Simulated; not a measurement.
A nudged elastic band was laid between two geometries of CH3AlF2 + H2 (9 atoms, charge 0, multiplicity 1).

Theory: RKS PBE-D4/6-31G* in the program.

```yaml
movable_images: 9
climbing_image: yes
spring: 5.0 eV/Å²
optimiser: quadratic models (default)
start_path: through a guess of the saddle point
force_threshold: 0.05 eV/Å
iteration_limit: 60
end_points: relaxed
```

Initial state:

```xyz
9
Properties=species:S:1:pos:R:3
Al -0.417 0.152 -0.814
C 1.202 0.456 0.222
F -0.703 -1.275 -1.637
F -1.550 1.355 -1.049
H -1.549 -0.857 1.257
H -1.583 -1.396 0.729
H 1.007 1.133 1.071
H 1.988 0.922 -0.397
H 1.606 -0.491 0.617
```

Final state:

```xyz
9
Properties=species:S:1:pos:R:3
Al -1.086 -0.348 -0.938
C 0.883 0.275 0.813
F -0.113 -1.363 -1.838
F -1.254 1.224 -1.475
H 0.330 -0.093 1.689
H -2.046 -0.927 0.176
H 1.865 0.662 1.128
H 0.343 1.119 0.343
H 1.078 -0.550 0.102
```

(1) Which bonds break or form, and what moves?

(2) Give the energies along the band, and the barrier.

(3) What is the geometry of the highest image?

(4) What are the harmonic wavenumbers there?

Answers

(1) Bonds broken: Al1–C2, H5–H6. Bonds formed: Al1–H6, C2–H5. CH3AlF2 + H2 becomes AlF2H + CH4.

(2) The run converged. The highest image is number 4 of 0 to 10, 1.40 eV above the first end and 1.73 eV above the last; the last end lies 0.33 eV below the first. A vibrational analysis at the climbing image gives one clearly imaginary mode, 1352i cm⁻¹: a first-order saddle point. The orbitals stay closed-shell, which can raise the energy where a bond breaks towards radicals; this wasn't checked here.

```csv
image,path coordinate (Å),energy (eV),Al1–C2 (Å),H5–H6 (Å),Al1–H6 (Å)
0,0.00,0.00,1.95,0.76,2.48
1,0.56,0.01,1.95,0.75,2.51
2,1.13,0.07,1.95,0.76,2.40
3,1.69,0.50,1.96,0.79,2.06
4,2.25,1.40,2.09,1.09,1.76
5,2.78,0.32,2.36,1.61,1.62
6,3.31,-0.21,2.64,2.09,1.58
7,3.84,-0.30,2.73,2.45,1.58
8,4.37,-0.31,2.73,2.60,1.58
9,4.90,-0.32,2.72,2.72,1.58
10,5.43,-0.33,2.71,2.94,1.58
```

(3) 
```xyz
9
Properties=species:S:1:pos:R:3
Al -0.775 -0.124 -0.725
C 0.904 0.219 0.465
F -0.523 -1.340 -1.832
F -1.542 1.280 -1.181
H -0.435 -0.376 0.876
H -1.456 -0.750 0.773
H 0.943 0.781 1.414
H 1.279 0.938 -0.298
H 1.605 -0.629 0.507
```

(4) 1352i, 36, 154, 232, 288, 442, 509, 628, 704, 772, 932, 999, 1220, 1232, 1437, 1461, 1615, 1994, 2930, 3046, 3106 cm⁻¹.

Time of the run: 110 s on 2 threads of Intel(R) Xeon(R) Platinum 8488C (Sapphire Rapids), with other jobs on the host, peak memory 0.17 GiB.
